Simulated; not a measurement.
All-electron atom: Bi3+ in [Xe] 4f14 5d9.75 6s2 5f0.25 (fractional occupations, a model configuration).

All-electron calculation, scalar-relativistic Kohn-Sham, r2SCAN, spin-polarised, spherical densities, finite nucleus; open shells are filled with parallel spins first (spin-orbit coupling, left out, can overturn this in heavy ions); meta-GGA in the generalised Kohn-Sham scheme; Fermi nuclear charge, rms radius 5.5211 fm. Program: a radial shooting solver on a logarithmic mesh with Libxc functionals.

Energy parts (eV):
part                       energy
total                  -585716.33
kinetic                 663906.60
electron-nucleus      -1461267.39
Hartree                 222371.32
exchange-correlation    -10726.85

Orbitals (lengths in bohr, moments of r in powers of bohr; <r^-3> diverges for s and p1/2; r(max) is where P^2 peaks):
orbital  occ.  eigenvalue (eV)       <r^4>    r(max)  <r^-3>
1s up       1        -90758.61   3.333e-07  0.009660       -
1s down     1        -90758.61   3.333e-07  0.009660       -
2s up       1        -16363.50  0.00004782   0.05618       -
2s down     1        -16363.46  0.00004782   0.05618       -
2p up       3        -14003.49  0.00004003   0.04691   31040
2p down     3        -14003.46  0.00004003   0.04691   31040
3s up       1        -3985.484    0.001707    0.1583       -
3s down     1        -3985.475    0.001707    0.1583       -
3p up       3        -3308.368    0.001919    0.1587    7253
3p down     3        -3308.355    0.001918    0.1587    7253
3d up       5        -2625.847    0.001477    0.1296   870.8
3d down     5        -2625.819    0.001477    0.1296   870.8
4s up       1        -945.6554     0.03693    0.3558       -
4s down     1        -945.6207     0.03693    0.3558       -
4p up       3        -722.8541     0.04965    0.3757    1792
4p down     3        -722.8255     0.04965    0.3757    1792
4d up       5        -466.5776     0.06639    0.3814   191.4
4d down     5        -466.5434     0.06637    0.3814   191.3
4f up       7        -184.9240      0.1041    0.3429   39.30
4f down     7        -184.8789      0.1040    0.3429   39.30
5s up       1        -191.1482      0.8664    0.7717       -
5s down     1        -190.9389      0.8655    0.7714       -
5p up       3        -128.5936       1.510    0.8600   340.1
5p down     3        -128.3396       1.510    0.8597   340.6
5d up       5         -57.6936       4.589     1.028   25.01
5d down  4.75         -57.4110       4.606     1.028   25.02
5f up    0.25         -11.1117       466.7     3.225  0.3318
6s up       1         -41.3686       28.32     1.800       -
6s down     1         -41.2698       28.08     1.802       -

The highest occupied level is 5f up at -11.112 eV. The electron density at the nucleus is 3.212e+06 e/bohr^3 (large components only). Summed over all electrons, <r^2> = 44.31 bohr^2, which gives a Langevin (diamagnetic) susceptibility term of -35.1 x 10^-6 cm^3/mol.

Run time: the calculation behind this took 0.4 s (wall time) on one thread (processor not recorded).
